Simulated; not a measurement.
Steps of a relaxation of CH₆NPSi (`PN1C[SiH2]1`) with RKS PBE0-D4/def2-TZVP.

```sh
$ dft run in.yaml --threads 2 --pin off --events-out ev --progress --plain --max-ram 4352MiB
```

```yaml
crystal:
  periodic: [false, false, false]
  atoms:
    - {symbol: P, position_ang: [0.168543, 1.872223, -0.736138]}
    - {symbol: N, position_ang: [-0.044762, 0.175798, -0.526746]}
    - {symbol: C, position_ang: [-0.670232, -0.597441, 0.567345]}
    - {symbol: Si, position_ang: [0.841533, -1.301937, -0.285093]}
    - {symbol: H, position_ang: [0.323309, 2.302858, 0.650503]}
    - {symbol: H, position_ang: [-1.224900, 2.272757, -0.721993]}
    - {symbol: H, position_ang: [-1.695614, -0.972190, 0.372069]}
    - {symbol: H, position_ang: [-0.549790, -0.190011, 1.595807]}
    - {symbol: H, position_ang: [0.787131, -2.338954, -1.363196]}
    - {symbol: H, position_ang: [2.147882, -1.274304, 0.450442]}
basis:
  gaussian: {orbitals: def2-TZVP}
hamiltonian: {xc: pbe0, dispersion: d4}
relax: {f_tol: 0.005, max_steps: 150}
```

Positions (Å) and forces (eV/Å) along the path, 9 of 9 steps:

```xyz
10
step=1 energy=-19781.7553 eV
P     0.169    1.872   -0.736   -0.552   -0.533    0.688
N    -0.045    0.176   -0.527    0.461    0.027    0.020
C    -0.670   -0.597    0.567    0.005   -0.186    0.193
Si    0.842   -1.302   -0.285   -0.616    0.678    0.159
H     0.323    2.303    0.651    0.003   -0.170   -0.477
H    -1.225    2.273   -0.722    0.438   -0.140   -0.058
H    -1.696   -0.972    0.372    0.583    0.256    0.062
H    -0.550   -0.190    1.596   -0.055   -0.195   -0.611
H     0.787   -2.339   -1.363    0.013    0.250    0.227
H     2.148   -1.274    0.450   -0.280    0.012   -0.201
10
step=2 energy=-19781.8156 eV
P     0.164    1.854   -0.720   -0.214   -0.409    0.236
N    -0.046    0.171   -0.526    0.361    0.091   -0.062
C    -0.669   -0.598    0.568    0.047   -0.124    0.070
Si    0.832   -1.292   -0.275   -0.423    0.484    0.043
H     0.335    2.268    0.650   -0.041   -0.049   -0.174
H    -1.215    2.247   -0.726    0.174   -0.022    0.022
H    -1.684   -0.956    0.369    0.181    0.050    0.021
H    -0.553   -0.182    1.578   -0.009   -0.062   -0.183
H     0.784   -2.312   -1.350   -0.004    0.041    0.067
H     2.136   -1.251    0.434   -0.072    0.000   -0.039
10
step=3 energy=-19781.8312 eV
P     0.166    1.837   -0.716   -0.019   -0.019   -0.010
N    -0.042    0.171   -0.533    0.073    0.078   -0.068
C    -0.665   -0.596    0.564    0.000   -0.116    0.070
Si    0.824   -1.276   -0.275   -0.053    0.022    0.002
H     0.325    2.246    0.645    0.048    0.007    0.052
H    -1.199    2.241   -0.711   -0.049    0.014   -0.039
H    -1.670   -0.960    0.365   -0.038    0.005   -0.022
H    -0.549   -0.176    1.564    0.001    0.036    0.022
H     0.771   -2.305   -1.333    0.007   -0.027   -0.011
H     2.122   -1.233    0.432    0.030    0.001    0.005
10
step=4 energy=-19781.8309 eV rejected
P     0.169    1.841   -0.710   -0.002   -0.043   -0.046
N    -0.037    0.173   -0.540   -0.023   -0.074    0.124
C    -0.663   -0.601    0.568    0.127    0.034   -0.156
Si    0.823   -1.277   -0.276   -0.059    0.069    0.004
H     0.313    2.243    0.654    0.051    0.006    0.072
H    -1.196    2.239   -0.718   -0.070    0.030   -0.036
H    -1.669   -0.957    0.367   -0.069   -0.013   -0.022
H    -0.546   -0.170    1.562    0.002    0.034    0.067
H     0.766   -2.309   -1.331    0.011   -0.032   -0.012
H     2.124   -1.232    0.427    0.031   -0.011    0.005
10
step=5 energy=-19781.8324 eV
P     0.163    1.839   -0.713    0.002   -0.003   -0.017
N    -0.040    0.172   -0.534    0.019    0.020    0.000
C    -0.664   -0.600    0.566    0.002   -0.026    0.012
Si    0.823   -1.275   -0.275   -0.018    0.003   -0.002
H     0.331    2.244    0.650    0.004    0.003    0.013
H    -1.203    2.242   -0.717   -0.012    0.004    0.000
H    -1.672   -0.959    0.364   -0.008    0.004   -0.006
H    -0.550   -0.174    1.564   -0.004    0.008    0.003
H     0.771   -2.308   -1.332    0.005   -0.011    0.000
H     2.124   -1.232    0.430    0.011   -0.001   -0.003
10
step=6 energy=-19781.8325 eV
P     0.163    1.840   -0.713   -0.005    0.001    0.001
N    -0.037    0.174   -0.531    0.004   -0.015   -0.016
C    -0.666   -0.602    0.565    0.010    0.009    0.015
Si    0.824   -1.275   -0.274   -0.003    0.000   -0.009
H     0.334    2.247    0.650   -0.001    0.005    0.002
H    -1.205    2.241   -0.713    0.000   -0.001    0.000
H    -1.673   -0.958    0.358    0.004    0.001   -0.003
H    -0.557   -0.174    1.564   -0.002   -0.002    0.004
H     0.770   -2.314   -1.326   -0.001    0.005   -0.004
H     2.130   -1.230    0.422   -0.006   -0.003    0.010
10
step=7 energy=-19781.8326 eV
P     0.160    1.841   -0.714    0.003    0.004   -0.006
N    -0.031    0.175   -0.529   -0.006    0.006    0.006
C    -0.663   -0.600    0.566    0.000   -0.010   -0.004
Si    0.824   -1.277   -0.274   -0.001    0.001   -0.001
H     0.330    2.253    0.648   -0.002    0.000    0.001
H    -1.209    2.236   -0.714    0.000   -0.001    0.000
H    -1.672   -0.953    0.357    0.005    0.002    0.000
H    -0.553   -0.176    1.566    0.001    0.003    0.003
H     0.769   -2.310   -1.332    0.002   -0.001    0.000
H     2.128   -1.240    0.428   -0.002   -0.004    0.000
10
step=8 energy=-19781.8327 eV
P     0.160    1.842   -0.714   -0.003    0.005    0.002
N    -0.028    0.176   -0.525    0.001   -0.002    0.002
C    -0.662   -0.600    0.568    0.002   -0.003   -0.004
Si    0.824   -1.277   -0.275   -0.001   -0.002    0.003
H     0.326    2.258    0.647    0.000    0.000   -0.002
H    -1.210    2.234   -0.718    0.001    0.001   -0.001
H    -1.671   -0.951    0.357    0.001    0.001    0.000
H    -0.552   -0.178    1.569    0.002   -0.001    0.001
H     0.768   -2.308   -1.334    0.000    0.001    0.001
H     2.127   -1.247    0.428   -0.002    0.000   -0.001
10
step=9 energy=-19781.8327 eV
P     0.160    1.844   -0.714    0.000    0.003    0.003
N    -0.024    0.178   -0.521    0.003    0.001    0.001
C    -0.660   -0.600    0.570    0.002   -0.001   -0.002
Si    0.825   -1.278   -0.275   -0.001   -0.002    0.002
H     0.320    2.264    0.647   -0.001   -0.002   -0.003
H    -1.212    2.232   -0.724    0.000   -0.001    0.000
H    -1.670   -0.948    0.357   -0.003   -0.001    0.001
H    -0.550   -0.182    1.572    0.001    0.000   -0.001
H     0.766   -2.306   -1.338   -0.001    0.001    0.001
H     2.127   -1.255    0.429   -0.001    0.001   -0.002
```

Hardware: 2 threads of an Arm Neoverse V1 on a shared host. Wall time 45 s, peak host memory 0.4 GiB.
